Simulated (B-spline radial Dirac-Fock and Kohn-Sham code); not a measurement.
Run log: Es

ΔSCF core binding energies without Breit or QED terms, calculated with a radial atomic solver. Keys: rel is the Hamiltonian (dirac, or spin-free x2c and nr, where L3 and M5 stand for the whole 2p and 3d shells), method is hf or an exchange,correlation pair (spin-unpolarised, also for the hole states), nuc the nuclear model, radius_factor scales its radius, rmax is the box in bohr, h the logarithmic mesh step, order the B-spline order, points the quadrature points per cell, c_factor scales the speed of light, and damp, ndamp, maxit and tol steer the iteration. The run stops when the commutator error falls below 10·tol·max(1, Z/10), or the numerical noise floor, and the energy has settled to about 1e-8 Ha; the virial ratio is −V/T.

Input (task.json):

```json
{"items": [{"Z": 99, "q": 0, "cfg": [[1, 0, 2], [2, 0, 2], [2, 1, 6], [3, 0, 2], [3, 1, 6], [3, 2, 10], [4, 0, 2], [4, 1, 6], [4, 2, 10], [4, 3, 14], [5, 0, 2], [5, 1, 6], [5, 2, 10], [5, 3, 11], [6, 0, 2], [6, 1, 6], [7, 0, 2]], "A": 252, "rrms": 5.8505, "do": "settings", "holes": ["K", "L3", "M5"],
  "settings": [{"rel": "dirac", "method": "hf", "nuc": "fermi", "radius_factor": 1.0, "rmax": 45.0, "h": 0.3, "order": 3, "points": 10, "c_factor": 1.0, "maxit": 61, "damp": 0.5, "ndamp": 3, "tol": 1e-08}]}]}
```

Command: `python xray2_run.py task.json out`

Ground-state iterations:

```
iter   energy (Ha)        error
   1   -33944.39974154  4.97e+00
   2   -33946.67195942  2.73e-01
   3   -33947.07971678  9.27e-02
   4   -33947.09856922  4.05e-02
   5   -33947.10039066  8.93e-03
   6   -33947.10062505  2.79e-03
   7   -33947.10071501  1.13e-03
   8   -33947.10074047  1.15e-04
   9   -33947.10074166  2.77e-05
  10   -33947.10074173  9.49e-06
  11   -33947.10074173  4.09e-07
```

The ground state converged in 11 iterations, with total energy -33947.10074 Ha, virial ratio 1.78302 and highest orbital energy -5.44 eV. ΔSCF binding energies: K (1s) 139350.8 eV, L3 (2p3/2) 20464.7 eV, M5 (3d5/2) 4385.9 eV.

**Question.** One setting is unsound. Which, and why?

**Answer.** order is too low for an accurate radial basis. With the default settings (Dirac Hartree-Fock): The ground state converged in 11 iterations, with total energy -33952.76766 Ha, virial ratio 1.78305 and highest orbital energy -5.48 eV. ΔSCF binding energies: K (1s) 139352.9 eV, L3 (2p3/2) 20461.9 eV, M5 (3d5/2) 4382.7 eV.
